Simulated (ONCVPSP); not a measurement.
# Transferability test, ONCV potential for potassium

ONCVPSP 4.0.1 input, shortened (lines: element, Z, core and valence counts, functional; n l f; lmax; l rc ep ncon nbas qcut; lloc lpopt rc5 dvloc0; l nproj debl; icmod fcfact rcfact), PBEsol, scalar-relativistic:

```
  K 19.00    3    3  -116133      upf
    1    0    2.00
    2    0    2.00
    2    1    6.00
    3    0    2.00
    3    1    6.00
    4    1    1.00
    2
    0    1.90    0.00    4    9    4.70
    1    2.45    0.00    3    8    6.60
    2    1.90    0.22    5    9    5.40
    2    5    1.90    0.00
    0    2    3.90
    1    2    3.50
    2    0    1.20
    1    0.40    0.00
```

Energies are relative to the spin-unpolarised reference configuration 3s2 3p6 4p1; without spin polarisation the order of configurations can differ from experiment.

| valence configuration | charge | ΔE all-electron (eV) | error AE − PS (meV) |
| --- | --- | --- | --- |
| 3s2 3p6 4s1 4p0 | 0 | -1.518 | -20 |
| 3s2 3p6 4p0 | +1 | 2.700 | 0.0 |
| 3s2 3p6 4s0.5 4p0 | +0.5 | 0.103 | -14 |
| 3s1 3p6 4s1 4p0 | +1 | 40.381 | -194 |

Levels in the configuration 3s2 3p6 4s1 4p0:

```csv
level,all-electron (eV),pseudo (eV)
3s,-35.267,-35.288
3p,-18.797,-18.823
4s,-2.301,-2.293
```

The ONCVPSP run behind this took 6.7 s (wall time) on one thread (processor not recorded).
